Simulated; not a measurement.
A set of 12 reactions (ligand exchange), with CCSD(T)/CBS values in kJ/mol:

```
                                                                                reaction      ΔE
                           `C[N](C)[Zn][NH2]` + `O[SiH3]` → `[NH2][Zn][O][SiH3]` + `CNC`   -59.7
                       `[SbH2][O]C1=CC1` + `S[SiH2]Cl` → `Cl[SiH2][S][SbH2]` + `OC1=CC1`   -50.6
                                    `C1=C[O][Cu-][O+]=C1` + HI → `[Cu][I]` + `O=C/C=C\O`   -49.3
        `[CH3][AlH][SiH](F)[SiH3]` + `O[SiH3]` → `F[SiH]([SiH3])O[SiH3]` + `[CH3][AlH2]`  -125.0
                                          `[NH2][Zn][CH2]O` + HI → `O[CH2][Zn][I]` + NH₃  -146.4
                              `B[CH2][Al]([OH])[Cl]` + HBr → `[OH][Al]([Cl])[Br]` + `BC`  -115.6
                     `[GaH2][O][GeH3]` + `[OH][GeH3]` → `[GeH3][O][GeH3]` + `[OH][GaH2]`    -3.0
                 `[CH3][AlH][SiH](F)[SiH3]` + CH₃SH → `CS[SiH](F)[SiH3]` + `[CH3][AlH2]`   -68.1
`OC(F)([SiH3])[SiH3]` + `C[O][In]([OH])[SH]` → `C[O][In]([SH])[O][SiH3]` + `OC(F)[SiH3]`  -131.2
                                    `O[SiH2]C[SiH2]Cl` + HCl → `Cl[SiH2]C[SiH2]Cl` + H₂O    -9.5
                            `F[Si](Cl)(Cl)O[SiH3]` + HCl → `[SiH3]O[Si](Cl)(Cl)Cl` + H–F    50.1
   `CC(C)(C)[CH2][Sn]([F])([F])[F]` + `N=C=O` → `O=C=[N][Sn]([F])([F])[F]` + `CC(C)(C)C`    -9.4
```

Isolated molecules relaxed with PBE0-D4/def2-TZVP; ΔE leaves out vibrations. CBS: MP2 limit from def2 TZ/QZ plus the TZ coupled-cluster correction, frozen cores. This one scheme is used for every species. DFT in def2-TZVPP. B3LYP here is the variant with VWN-RPA as its local correlation; programs differ in this. def2 core potentials past Kr. For Br, Ga, Ge, I, In, Sb, Sn outer-core shells are correlated without core-valence functions, which leaves a few kJ/mol of doubt a bond. Scalar relativity is left out up to krypton. Each species was taken in one conformer, which may not be the lowest.

Q: Give the mean, mean absolute and largest difference (level minus CCSD(T)/CBS, kJ/mol) for: PBE0-D4, B3LYP-D4, ωB97X-V, ωB97M-V, PBE0, B3LYP, HF/def2-TZVPP, MP2/def2-TZVPP, CCSD/def2-TZVPP, CCSD(T)/def2-TZVPP, HF/def2-QZVPP, HF/CBS(def2), MP2/CBS(def2), CCSD/CBS(def2). (Estimate.)

A: the program gave:
```csv
level,mean,mean absolute,largest
PBE0-D4,2.0,6.4,17.7
B3LYP-D4,2.6,2.8,4.4
ωB97X-V,2.1,2.9,6.7
ωB97M-V,1.2,2.7,-4.9
PBE0,1.8,6.1,20.0
B3LYP,2.5,4.1,11.4
HF/def2-TZVPP,-13.5,19.9,-40.6
MP2/def2-TZVPP,0.1,4.3,9.8
CCSD/def2-TZVPP,1.7,5.2,8.7
CCSD(T)/def2-TZVPP,3.6,4.7,11.5
HF/def2-QZVPP,-13.9,21.0,-43.2
HF/CBS(def2),-14.0,21.1,-43.5
MP2/CBS(def2),-3.5,4.5,-11.9
CCSD/CBS(def2),-1.9,2.9,-5.7
```

The largest T1 diagnostic in the set is 0.025, for `C1=C[O][Cu-][O+]=C1` (customary mark 0.02).

CCSD(T)/CBS is a level of theory with its own doubt, and the functionals carry their triple-zeta basis error, so these figures describe this set and don't rank the functionals.

Wall-clock times of runs on species here (2 to 20 atoms): PBE0-D4/def2-TZVPP single point (43 runs), 0.15 to 15 s each on 2 to 4 threads, plus one NVIDIA H100 GPU for 4 of the runs; B97M-V/def2-TZVPP single point (39 runs), 0.45 to 21 s each on 2 to 4 threads, plus one NVIDIA H100 GPU for 3 of the runs; MP2/def2-QZVPP single point (25 runs), 3.2 to 45 s each on 2 to 4 threads, plus one NVIDIA H100 GPU for 6 of the runs; PBE0-D4/def2-TZVP vibrational analysis (37 runs), 0.8 s to 5.4 min each on 2 to 4 threads, plus one NVIDIA H100 GPU for 2 of the runs. They ran on various AMD EPYC, Arm Neoverse and Intel Xeon processors (where recorded). Some hosts and some GPUs were shared, so the times are rough. The program was a development build.
